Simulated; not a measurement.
Results of a calculation; reference values are marked as such.
S7+, configuration 1s1.75 2s2 2p5 3s0.25 (fractional occupations, a model configuration). Level of theory: scalar-relativistic Kohn-Sham, LDA (Slater exchange, VWN5 correlation), spin-polarised, spherical densities, point nucleus; open shells are filled with parallel spins first (a radial shooting solver on a logarithmic mesh with Libxc functionals).

Normalised radial functions P(r) = r R(r), r in bohr:

| r | 1s up | 3s up |
|---|---|---|
| 0.007788 | 0.8714 | 0.1088 |
| 0.008711 | 0.9597 | 0.1198 |
| 0.009822 | 1.0621 | 0.1325 |
| 0.01099 | 1.1652 | 0.1452 |
| 0.01229 | 1.2756 | 0.1587 |
| 0.01385 | 1.4016 | 0.1742 |
| 0.0155 | 1.5260 | 0.1893 |
| 0.01733 | 1.6563 | 0.2050 |
| 0.01939 | 1.7916 | 0.2211 |
| 0.02186 | 1.9405 | 0.2385 |
| 0.02445 | 2.0812 | 0.2546 |
| 0.02735 | 2.2214 | 0.2701 |
| 0.03059 | 2.3583 | 0.2846 |
| 0.03449 | 2.4974 | 0.2981 |
| 0.03858 | 2.6162 | 0.3082 |
| 0.04315 | 2.7201 | 0.3148 |
| 0.04826 | 2.8042 | 0.3172 |
| 0.05441 | 2.8670 | 0.3136 |
| 0.06086 | 2.8951 | 0.3034 |
| 0.06808 | 2.8892 | 0.2854 |
| 0.07676 | 2.8410 | 0.2560 |
| 0.08585 | 2.7544 | 0.2181 |
| 0.09603 | 2.6269 | 0.1695 |
| 0.1074 | 2.4599 | 0.1097 |
| 0.1211 | 2.2413 | 0.0337 |
| 0.1355 | 2.0068 | -0.0474 |
| 0.1515 | 1.7518 | -0.1359 |
| 0.1695 | 1.4864 | -0.2289 |
| 0.1911 | 1.2037 | -0.3284 |
| 0.2137 | 0.9531 | -0.4151 |
| 0.239 | 0.7256 | -0.4891 |
| 0.2695 | 0.5160 | -0.5458 |
| 0.3015 | 0.3569 | -0.5698 |
| 0.3372 | 0.2337 | -0.5587 |
| 0.3771 | 0.1441 | -0.5072 |
| 0.4252 | 0.0796 | -0.4039 |
| 0.4756 | 0.0423 | -0.2633 |
| 0.532 | 0.0207 | -0.0849 |
| 0.595 | 0.0092 | 0.1215 |
| 0.6709 | 0.0034 | 0.3578 |
| 0.7504 | 0.0012 | 0.5735 |
| 0.8394 | 0.0004 | 0.7643 |
| 0.9388 | 0.0001 | 0.9114 |
| 1.059 | 0.0000 | 1.0033 |
| 1.184 | 0.0000 | 1.0190 |
| 1.324 | 0.0000 | 0.9676 |
| 1.493 | 0.0000 | 0.8494 |
| 1.67 | 0.0000 | 0.6998 |
| 1.868 | 0.0000 | 0.5352 |
| 2.089 | 0.0000 | 0.3779 |
| 2.356 | 0.0000 | 0.2364 |
| 2.635 | 0.0000 | 0.1382 |
| 2.947 | 0.0000 | 0.0728 |
| 3.297 | 0.0000 | 0.0341 |
| 3.717 | 0.0000 | 0.0132 |
| 4.157 | 0.0000 | 0.0047 |

1s up: eigenvalue -2618.6 eV, 0 radial nodes, <r> = 0.0965 bohr, 90 % of the charge inside 0.172 bohr. 3s up: eigenvalue -121.64 eV, 2 radial nodes at r = 0.127, 0.558 bohr, <r> = 1.25 bohr, 90 % of the charge inside 1.82 bohr.

The calculation behind this took 0.1 s of wall time on one thread (processor not recorded).
